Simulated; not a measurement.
Results of a calculation; reference values are marked as such.
Fm35+, configuration [Kr] 4d10 4f14 5s2 5p3.

Code: a radial shooting solver on a logarithmic mesh with Libxc functionals. Model: Dirac Kohn-Sham, exchange-only PBE, spin-unpolarised, spherical densities, finite nucleus; open shells fill j = l - 1/2 first; Fermi nuclear charge, rms radius 5.89 fm (estimated from 0.836 A^(1/3) + 0.57 fm).

Energy parts (eV):
part                   energy
total              -933447.69
kinetic            1205832.56
electron-nucleus  -2391737.83
Hartree             266357.76
exchange            -13900.18

Orbitals (lengths in bohr, moments of r in powers of bohr; <r^-3> diverges for s and p1/2):
orbital  occ.  eigenvalue (eV)  <r^-3>
1s1/2       2        -143274.1       -
2s1/2       2        -28554.25       -
2p1/2       2        -27697.24       -
2p3/2       4        -21847.90   48090
3s1/2       2        -8204.709       -
3p1/2       2        -7804.183       -
3p3/2       4        -6422.479   12430
3d3/2       4        -5792.803    2233
3d5/2       6        -5526.654    1629
4s1/2       2        -2957.214       -
4p1/2       2        -2769.807       -
4p3/2       4        -2386.539    3525
4d3/2       4        -2090.615   610.2
4d5/2       6        -2021.442   432.8
4f5/2       6        -1633.494   114.3
4f7/2       8        -1613.725   105.9
5s1/2       2        -1412.955       -
5p1/2       2        -1329.996       -
5p3/2       1        -1204.863    1194

The highest occupied level is 5p3/2 at -1204.9 eV. The electron density at the nucleus is 1.218e+07 e/bohr^3. Summed over all electrons, <r^2> = 5.311 bohr^2, which gives a Langevin (diamagnetic) susceptibility term of -4.21 x 10^-6 cm^3/mol. The density falls to 0.001 e/bohr^3 at r = 1.26 bohr.

Time and hardware: the calculation behind this took 0.13 s (wall time) on one thread (processor not recorded).
